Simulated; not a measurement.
The oxygen ion O3+, configuration [He] 2s2 3p1 (not the ground configuration).

All-electron calculation, non-relativistic Kohn-Sham, PW91, spin-polarised, spherical densities, point nucleus; open shells are filled with parallel spins first. Program: a radial shooting solver on a logarithmic mesh with Libxc functionals.

Energy parts (hartree):
part                      energy
total                  -69.43236
kinetic                 69.32651
electron-nucleus      -151.43195
Hartree                 18.94085
exchange-correlation    -6.26776

Orbitals (lengths in bohr, moments of r in powers of bohr; r(90%) holds 90 % of the orbital's charge):
| orbital | occ. | eigenvalue (hartree) | <1/r> | <r> | <r^4> | r(90%) |
|---|---|---|---|---|---|---|
| 1s up | 1 | -22.30543 | 7.640 | 0.1990 | 0.007411 | 0.356 |
| 1s down | 1 | -22.29516 | 7.643 | 0.1989 | 0.007397 | 0.356 |
| 2s up | 1 | -3.34198 | 1.556 | 0.9401 | 1.875 | 1.45 |
| 2s down | 1 | -3.32670 | 1.555 | 0.9394 | 1.859 | 1.45 |
| 3p up | 1 | -0.96541 | 0.5351 | 2.559 | 85.18 | 3.77 |

The highest occupied level is 3p up at -26.270 eV. The density falls to 0.001 e/bohr^3 at r = 3.69 bohr.

Timing: the calculation behind this took 0.08 s (wall time) on one thread (processor not recorded).
